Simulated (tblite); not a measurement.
Question: Write Cartesian coordinates for InChI=1S/C5H11OSi/c1-3-5-7-6-4-2/h3-4H,2,5,7H2,1H3 as optimised with GFN2-xTB. (Doublet state.)

Answer: 
```
atom  x, y, z in Å
C1    -3.3142    0.5587   -0.2583
C2    -2.6227   -0.4102    0.3131
O3    -1.3550   -0.7549    0.0352
Si4   -0.2596   -0.1476   -1.0066
C5     1.2647   -1.2768   -0.6741
C6     1.7460   -1.1129    0.6983
C7     2.6237    0.0158    1.0817
H8    -2.8836    1.1750   -1.0271
H9    -4.3280    0.7568    0.0330
H10   -3.0479   -1.0381    1.0887
H11   -0.7319   -0.2455   -2.3912
H12    0.0558    1.2472   -0.6898
H13    2.0316   -0.9937   -1.3946
H14    0.9777   -2.3104   -0.8659
H15    1.2744   -1.6789    1.4834
H16    3.2243    0.3443    0.2342
H17    3.2902   -0.2686    1.8968
H18    2.0457    0.8814    1.4315
```

Orientation and origin are arbitrary. Atoms count from 1 in this order. C6 (carbon bonded to 2 C and H) is almost planar (angles 121.5°, 118.7° and 118.1°, sum 358.4°, 0.10 Å off the plane of its three neighbours). The 3 C–C bonds span 1.320 Å (C1=C2, drawn double) to 1.480 Å (C6–C7, drawn single), a spread of 0.160 Å. Si4 (silicon bonded to C, O and 2 H) is distorted tetrahedral (angles from 101.7° to 112.3°). C2 (carbon bonded to C, O and H) is planar (angles 126.4°, 121.9° and 111.7°, sum 360.0°, 0.00 Å off the plane of its three neighbours).

Bonds between heavy atoms (Å): C1=C2 1.320, C2–O3 1.343, O3–Si4 1.629, Si4–C5 1.926, C5–C6 1.464, C6–C7 1.480.

Computed geometry: GFN2-xTB, gas phase. This method treats the open shell by occupation alone, without spin polarisation.

Point group: C1 (no symmetry element, even within 0.4 Å). Its GFN2-xTB frequencies are all real (lowest 38 cm⁻¹). Torsions: C1–C2–O3–Si4 1°, C2–O3–Si4–C5 179°, O3–Si4–C5–C6 -63°, Si4–C5–C6–C7 -81°. 3 starts were optimised and ended at 0.00, 1.56 and 2.12 kcal/mol (GFN2-xTB); the lowest of these is shown.

One conformer stands for the species.

Wall times with 18 atoms in the input: GFN2-xTB harmonic vibrations run, 0.62 s; GFN2-xTB geometry optimisation, 1.1 s. They ran on one thread of Arm Neoverse V1. This isn't a like-for-like benchmark. The hosts were shared, so the times are rough.
